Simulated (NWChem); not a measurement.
```
              SMILES           formula  geometry optimised at
-  -----------------  ----------------  ---------------------
A  [NH2][Ga]([F])[F]           GaNH2F2          PBE0/def2-SVP
B            CO[Si]O  CH4O2Si, singlet          PBE0/def2-SVP
C   [SiH3]C1OC(O1)=O          C2H4O3Si          PBE0/def2-SVP
D          [Cl][GeH]    GeHCl, singlet  PBE0-D3(BJ)/def2-TZVP
```

Question: Rank by dipole moment, lowest first, as NWChem gives it at B3LYP/6-31G*. Flexible species stand in one conformer each, which need not be the lowest.

Answer: D (1.85 D), B (2.15 D), A (3.30 D), C (3.90 D)
